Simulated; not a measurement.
Results of a calculation; reference values are marked as such.
Ionisation of neutral radium, [Rn] 7s2, to [Rn] 7s1 as the strength of local exchange is varied. Level of theory: Dirac Kohn-Sham, Slater X-alpha exchange (alpha = 2/3 is LDA exchange), no correlation, spin-unpolarised, spherical densities, point nucleus (a radial shooting solver on a logarithmic mesh with Libxc functionals).

alpha  E(Ra) (hartree)  exchange (hartree)  IE (eV)  -e of the level emptied (eV)  <r> of it (bohr)
0.643      -25013.2294           -404.2254    4.705                 2.544 (7s1/2)             4.883
0.667      -25028.3217           -419.5657    4.814                 2.641 (7s1/2)             4.842
0.781      -25100.1341           -492.6806    5.350                 3.121 (7s1/2)             4.659
0.795      -25108.9674           -501.6878    5.417                 3.182 (7s1/2)             4.638
0.826      -25128.5376           -521.6545    5.568                 3.319 (7s1/2)             4.592
0.834      -25133.5905           -526.8120    5.608                 3.355 (7s1/2)             4.580

NIST Atomic Spectra Database: 5.278 eV (measured). The Delta-SCF value meets it near alpha = 0.77. Spin polarisation and multiplet splitting are left out, so open shells lie too high by an amount that depends on their filling.

Beside tabulated values, note that spin-unpolarised runs miss the spin-polarisation part of the exchange energy of open shells.

Run times: 12 timed runs behind this took 0.29 to 0.33 s of wall time each (median 0.32 s), on one thread (processor not recorded).
